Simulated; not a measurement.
Isolated molecules relaxed with PBE0-D4/def2-TZVP; ΔE leaves out vibrations. CCSD(T)/CBS is the MP2 limit (def2-TZVPP, def2-QZVPP) plus CCSD(T) − MP2 in def2-TZVPP, frozen cores. DFT in def2-TZVPP. HSE06 is defined as in plane-wave codes. For Ge outer-core shells are correlated without core-valence functions, which leaves a few kJ/mol of doubt a bond. Scalar relativity is left out up to krypton. One conformer a species, not always the lowest.

Consider the cleavage of the Ge–Si bond: `[GeH3][SiH]1BO1` + `C=C[SiH2]S` → `C=C[SiH2][S][GeH3]` + `B1O[SiH2]1`.

`[GeH3][SiH]1BO1`:

```xyz
9

Ge    0.775    1.090    0.986
Si   -0.082   -0.106   -0.876
B    -0.808   -1.867   -0.820
O    -1.638   -0.864   -0.519
H    -0.057    2.351    1.273
H     0.764    0.185    2.227
H     2.223    1.517    0.692
H    -0.205    0.740   -2.093
H    -0.973   -3.044   -0.871
```

`C=C[SiH2]S`:

Cartesian coordinates in Å:
```
C -0.162 -1.452 -0.971
C -0.710 -0.530 -0.182
Si 0.308 0.510 0.966
S 0.114 2.599 0.540
H 0.908 -1.641 -0.968
H -0.753 -2.059 -1.652
H -1.786 -0.374 -0.227
H 1.719 0.056 0.859
H -0.156 0.409 2.374
H 0.517 2.483 -0.737
```

`C=C[SiH2][S][GeH3]`:

Cartesian coordinates in Å:
```
C -0.176 -0.005 -1.965
C 0.656 0.796 -1.308
Si 0.325 1.475 0.392
S -1.351 0.539 1.319
Ge -0.509 -1.515 1.527
H -1.123 -0.316 -1.532
H 0.047 -0.380 -2.960
H 1.593 1.078 -1.790
H -0.006 2.922 0.333
H 1.544 1.300 1.227
H -0.948 -2.386 0.340
H 1.023 -1.424 1.581
H -1.074 -2.085 2.835
```

`B1O[SiH2]1`:

Cartesian coordinates in Å:
```
B -0.297 -1.019 -0.449
O -1.116 0.010 -0.197
Si 0.478 0.545 0.298
H -0.504 -2.098 -0.905
H 0.518 0.846 1.748
H 0.921 1.716 -0.494
```

| level | ΔE (kJ/mol) | difference from CCSD(T)/CBS |
| --- | --- | --- |
| revPBE-D4 | -26.2 | 5.9 |
| BLYP-D4 | -27.9 | 4.2 |
| B97M-V | -29.9 | 2.2 |
| PBE0-D4 | -27.0 | 5.1 |
| r2SCAN0-D4 | -30.1 | 2.0 |
| BLYP | -15.5 | 16.6 |
| r2SCAN0 | -28.2 | 3.9 |
| HSE06 | -21.7 | 10.4 |
| MP2/def2-SVP | -38.2 | -6.1 |
| CCSD/CBS(def2) | -31.4 | 0.7 |
| CCSD(T)/CBS | -32.1 | 0 |

Largest T1 diagnostic among the species: 0.017.

Leaving LDA and LC-ωPBE aside and taking each functional with its dispersion term where it has one, the values, not all of them listed here, spread over 14.5 kJ/mol, from BHLYP-D4 to PBE-D4. LDA lies −3.7 kJ/mol from PBE without D4. The D4 term adds −9.8 kJ/mol with B3LYP and −5.3 kJ/mol with PBE0; it sums over pairs of atoms, weighted by their polarisabilities, and B3LYP, whose exchange is more repulsive, gets the larger term. From BLYP to BHLYP (50 % exact exchange), in def2-TZVPP and without D4, ΔE moves by −12.6 kJ/mol.

B3LYP here is the variant with VWN-RPA as its local correlation; programs differ in this.

CCSD(T)/CBS has its own doubt, a few kJ/mol and more with outer-core shells, so smaller differences from it don't rank the levels.

Wall-clock times of runs on species here (6 to 13 atoms): BLYP-D4/def2-TZVPP single point (4 runs), 0.75 to 3.2 s each on 2 to 4 threads, plus one NVIDIA H100 GPU for one of the runs; PBE0-D4/def2-TZVPP single point (4 runs), 0.95 to 4.7 s each on 2 to 4 threads, plus one NVIDIA H100 GPU for one of the runs; B97M-V/def2-TZVPP single point (4 runs), 2.5 to 15 s each on 2 to 4 threads, plus one NVIDIA H100 GPU for one of the runs; PBE0-D4/def2-TZVP vibrational analysis (4 runs), 34 s to 3.6 min each on 2 to 4 threads, plus one NVIDIA H100 GPU for one of the runs. They ran on AMD EPYC 9R45 or Arm Neoverse V1 (where recorded). Some hosts and some GPUs were shared, so the times are rough. The program was a development build.
